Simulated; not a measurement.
Harmonic frequencies (cm⁻¹) at PBE0-D4/def2-TZVP from the program: 118, 157, 329, 435, 522, 685, 829, 862, 884, 1009, 1112, 1251, 1457, 2062, 2430, 3141, 3192, 3219.

Each molecule was computed in one conformer, which needn't be the lowest.

Question: Which molecule is it?
A. `C#C[Se]C`
B. `C=C=C[SeH]`
C. `CC1=C[Se]1`
D. `[Se]=C1CC1`

Answer: B.

Wall times of runs on species here: PBE0-D4/def2-TZVP vibrational analysis (4 runs), 2.3 to 3.2 min each. They ran on 2 threads of Arm Neoverse V1 or Intel Xeon Platinum 8375C. Shared hosts; development build.
